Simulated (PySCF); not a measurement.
Geometry:
| atom | x (Å) | y (Å) | z (Å) |
| --- | --- | --- | --- |
| Cu1 | 1.226 | 1.081 | -2.005 |
| S2 | 1.174 | 1.119 | 0.206 |
| C3 | 1.201 | -0.708 | 0.517 |
| C4 | -0.228 | -1.101 | 0.880 |
| C5 | -1.169 | -0.168 | 0.129 |
| C6 | -0.654 | 1.237 | 0.389 |
| H7 | 1.924 | -0.908 | 1.319 |
| H8 | 1.549 | -1.200 | -0.401 |
| H9 | -0.409 | -2.160 | 0.639 |
| H10 | -0.381 | -0.981 | 1.965 |
| H11 | -1.135 | -0.376 | -0.954 |
| H12 | -2.213 | -0.274 | 0.461 |
| H13 | -1.024 | 1.989 | -0.320 |
| H14 | -0.869 | 1.575 | 1.414 |
| Br15 | 0.977 | 0.799 | -4.194 |

Geometry: PBE0-D3(BJ)/def2-SVP; GIAO shifts from PySCF 2.14, gas phase, non-relativistic, averaged over equivalent atoms.

At PBE0/pcSseg-1 (pcSseg-2 on Cu) (246 basis functions, 69 s wall time on 1 thread of an Arm Neoverse V2, shared host):
| atoms | δ (ppm) |
| --- | --- |
| S2 | -35.3 |
| C3/C6 | 41.6 |
| C4/C5 | 33.7 |
| H7/H8/H13/H14 | 3.07 |
| H9/H10/H11/H12 | 2.09 |
| Br15 | -415.3 |

Scale: ³³S (495.66 ppm) against CS2; ¹³C (184.41 ppm) and ¹H (31.27 ppm) against TMS; HBr for ⁷⁹Br (2584.45 ppm) (reference shieldings calculated alike).

Q: Estimate the result of repeating the calculation with PBE/pcSseg-1 (pcSseg-2 on Cu).

A: 
```
         atoms  δ at PBE/pcSseg-1 (pcSseg-2 on Cu)  change
            S2                                 6.9   +42.2
         C3/C6                                45.2    +3.6
         C4/C5                                35.9    +2.2
 H7/H8/H13/H14                                3.17   +0.10
H9/H10/H11/H12                                2.21   +0.12
          Br15                              -326.8   +88.5
```

References, each an isolated molecule treated in the same way: ³³S (490.84 ppm) vs CS2; ¹³C (180.03 ppm) and ¹H (31.20 ppm) vs TMS; ⁷⁹Br (2551.78 ppm) vs HBr.

The largest change is at Br15 (bromine bonded to Cu). Cost: 246 basis functions, 70 s wall time on 1 thread of an Arm Neoverse V2, shared host.

Relativistic effects, spin–orbit coupling among them, are left out; they matter for Br and for the light atoms bonded to it.
